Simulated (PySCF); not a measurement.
Computed structure and properties of Nd(HCS2)3

System: Nd(HCS2)3 (singlet in the valence; each metal's 4f electrons, 3 of them, lie in its core potential, out of spins and levels); start: template (D3). Method: PySCF 2.14.0, RKS r2SCAN, Nd lcecp-1-SVP with ECP49, S def2-SVP, C def2-SVP, H def2-SVP; non-relativistic Hamiltonian with scalar-relativistic core potentials where named; density fitting; no spin-orbit coupling.

Input of the relaxation:

```python
mol = gto.M(atom='''
Nd    -0.00000     0.00000    -0.00000
S      2.52298    -0.38175     1.42470
S      2.52298     0.38175    -1.42470
C      3.32300     0.00000    -0.00000
H      4.41296     0.00000    -0.00000
S     -0.93088     2.37585     1.42470
S     -1.59210     1.99409    -1.42470
C     -1.66150     2.87780    -0.00000
H     -2.20648     3.82173    -0.00000
S     -1.59210    -1.99409     1.42470
S     -0.93088    -2.37585    -1.42470
C     -1.66150    -2.87780     0.00000
H     -2.20648    -3.82174     0.00000''',
    basis={'Nd': 'lcecp-1-SVP', 'S': 'def2-SVP', 'C': 'def2-SVP', 'H': 'def2-SVP'},
    ecp={'Nd': 'lcecp-1-SVP'},
    charge=0, spin=0)
mf = dft.RKS(mol, xc='R2SCAN')
mf.grids.atom_grid = (50, 194)  # f atoms: unpruned, at least (60, 302)
mf = mf.density_fit()  # fitting sets: Nd AutoAux, S def2-universal-JKFIT, C def2-universal-JKFIT, H def2-universal-JKFIT
mf.conv_tol = 1e-08; mf.max_cycle = 55
mf.kernel(dm0)  # dm0: converged density of the start geometry
# quasi-Newton relaxation in Cartesian coordinates to a largest gradient under 0.00045 Eh/bohr, steps kept in the point group
```

Run from Python with OMP_NUM_THREADS=4; the lines above give its settings. Where DIIS fails, smearing, a level shift and second-order steps follow.
It took 6 min on 4 threads of Intel(R) Xeon(R) 6975P-C (Granite Rapids), on a shared host, from the converged density of the start.

Course of the relaxation:

```
step  energy above end (eV)  largest force component within the symmetry (eV/Å)
   0                 0.2130                                               0.899
   1                 0.0811                                               0.512
   2                 0.0304                                               0.178
   3                 0.0149                                               0.138
   4                 0.0054                                               0.087
   5                 0.0010                                               0.037
   6                -0.0010                                               0.013
   7                -0.0016                                               0.012
  18                -0.0008                                               0.021
  19                -0.0007                                               0.018
  20                -0.0004                                               0.013
  21                -0.0003                                               0.010
  22                -0.0001                                               0.007
  23                 0.0000                                               0.005
```
(The steps between are left out.)

Relaxed geometry (D3):

```xyz
13

Nd    0.0000    0.0000    0.0000
S     2.4197   -0.5139    1.4481
S     2.4197    0.5139   -1.4481
C     3.1413    0.0000    0.0000
H     4.2450    0.0000    0.0000
S    -0.7648    2.3525    1.4481
S    -1.6549    1.8385   -1.4481
C    -1.5706    2.7204    0.0000
H    -2.1225    3.6763    0.0000
S    -1.6549   -1.8385    1.4481
S    -0.7648   -2.3525   -1.4481
C    -1.5706   -2.7204    0.0000
H    -2.1225   -3.6763    0.0000
```

```
       contact      Å
 Nd1–S2 (HCS2)  2.866
 Nd1–S6 (HCS2)  2.866
Nd1–S11 (HCS2)  2.866
```

On the finer grid (75, 302):

| Item | Value |
| --- | --- |
| HOMO | -6.69 eV |
| LUMO | -3.71 eV |
| Dipole about the centre of mass | 0.00 D |
| Set of Mulliken populations of Nd1 outside the core potential | s 2.34, p 6.19, d 1.27, f 0.04 |
| D3(BJ) dispersion energy (not in the energies) | -0.213 eV |

```csv
atom,Mulliken (e),Löwdin (e),spin (e)
Nd1,1.16,-0.38,0.00
S2,-0.21,0.16,0.00
S3,-0.21,0.16,0.00
C4,-0.11,-0.22,0.00
H5,0.14,0.04,0.00
S6,-0.21,0.16,0.00
S7,-0.21,0.16,0.00
C8,-0.11,-0.22,0.00
H9,0.14,0.04,0.00
S10,-0.21,0.16,0.00
S11,-0.21,0.16,0.00
C12,-0.11,-0.22,0.00
H13,0.14,0.04,0.00
```

The 4f levels lie in the core potential and are missing. Their spin isn't counted.

No frequency check is given for this geometry.

Taking off one HCS2 (charge -1, singlet; the rest: singlet) in vacuum, both parts rigid, costs 7.78 eV; the small basis without counterpoise inflates it. Most of it is the attraction of opposite charges; other ways to part are cheaper, and one spin state was tried for the rest.

Rigid scan of HCS2 along the line from its metal:

| distance to the donors' midpoint (Å) | energy (eV) |
| --- | --- |
| 2.12 | 0.387 |
| 2.22 | 0.160 |
| 2.32 | 0.039 |
| 2.42 | 0.000 |
| 2.52 | 0.027 |
| 2.62 | 0.104 |
| 2.82 | 0.364 |
| 3.12 | 0.893 |
| 3.52 | 1.659 |
| 4.02 | 2.523 |

One start shape was tried, so this needn't be the lowest isomer.

An lcecp potential fixes the number of 4f electrons, so in runs with it no electron can move into or out of that shell.
